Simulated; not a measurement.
Si(GeH3)Me3 (C3H12GeSi): single points at one geometry.

```yaml
crystal:
  periodic: [false, false, false]
  atoms:
    - {symbol: C, position_ang: [1.782129, 0.002409, -0.772644]}
    - {symbol: C, position_ang: [-0.887467, 1.549942, -0.760505]}
    - {symbol: C, position_ang: [-0.892897, -1.535739, -0.786292]}
    - {symbol: Ge, position_ang: [-0.001667, -0.016666, 2.231005]}
    - {symbol: Si, position_ang: [0.000378, 0.000364, -0.158249]}
    - {symbol: H, position_ang: [0.761524, 1.196274, 2.810768]}
    - {symbol: H, position_ang: [0.669616, -1.289748, 2.794934]}
    - {symbol: H, position_ang: [-1.437214, 0.033021, 2.802174]}
    - {symbol: H, position_ang: [1.809747, 0.011294, -1.874897]}
    - {symbol: H, position_ang: [2.326188, -0.891157, -0.429154]}
    - {symbol: H, position_ang: [2.328396, 0.888905, -0.414630]}
    - {symbol: H, position_ang: [-0.900527, 1.583343, -1.862544]}
    - {symbol: H, position_ang: [-0.388314, 2.463437, -0.401605]}
    - {symbol: H, position_ang: [-1.931050, 1.575427, -0.410153]}
    - {symbol: H, position_ang: [-1.936346, -1.564632, -0.435885]}
    - {symbol: H, position_ang: [-0.395819, -2.456559, -0.443574]}
    - {symbol: H, position_ang: [-0.906669, -1.549916, -1.888748]}
basis:
  gaussian: {orbitals: def2-TZVP, initial_orbitals: start.molden}
correlation: {method: mp2}
scf: {omitted_lower_state_checks: [starts]}
output: {orbitals: {seedname: orbitals}}
```

The file start.molden holds the orbitals of an earlier run on this structure, at another level or in another basis.

```sh
$ dft run in.yaml --threads 4 --pin off --events-out ev --progress --plain --max-ram 4787MiB
```

Shortened log:

```
Functional definition: HF
1731 factors; integrals over basis functions are off by at most 1.2e-3 eV
mean field evaluation 1: about -67618.3670 eV, gradient 3.4e1 eV
mean field evaluation 2: about -67619.3607 eV, gradient 1.2e0 eV
mean field evaluation 4: about -67619.5605 eV, gradient 8.9e-3 eV
mean field evaluation 8: about -67619.5605 eV, gradient 1.3e-6 eV
mean field -67619.56049553 eV, -2484.9730140265 hartree, gradient 1.3e-6 eV, S^2 0.000000; 0 other end points of the search recorded, 0 dependent functions left out
17 core orbitals not correlated: weight in the atoms' cores, before any rotation towards them, 1.000 or more for the frozen orbitals, at most 0.000 for the correlated occupied ones
reference -67619.56049553 eV, -2484.9730140265 hartree; 21, 21 occupied and 212, 212 virtual orbitals, 1731 factors
second order -24.40392635 eV of doubles, -0.00000000 eV of singles
Total energy: -67643.96442188 eV, -2485.8698417781 hartree
Checks for a lower state left out: starts
```

Run time 4.2 s (4 threads of Arm Neoverse V1 on a shared host), peak host memory 0.71 GiB.

As the first input, with `hamiltonian: {xc: pbe0, dispersion: d4}` and without the key `correlation` (abridged; 4.6 s):

```
Functional definition: PBE0
mean field -67690.64748170 eV, -2487.5854125838 hartree, gradient 1.5e-5 eV, S^2 0.000000
Total energy: -67690.98674043 eV, -2487.5978801120 hartree
Checks for a lower state left out: starts
```

As the first input, with `gaussian: {orbitals: def2-SVP, initial_orbitals: start.molden}`, `hamiltonian: {xc: pbe0, dispersion: d4}` and without the key `correlation` (abridged; 2.4 s):

```
Functional definition: PBE0
mean field -67677.23227417 eV, -2487.0924128000 hartree, gradient 8.4e-6 eV, S^2 0.000000
Total energy: -67677.57152757 eV, -2487.1048801327 hartree
Checks for a lower state left out: starts
```

Geometry: PBE0-D4/def2-SVP.

Correlated methods freeze 17 core orbitals; core or outer-core shells of Ge are correlated, in sets that lack core-valence functions.
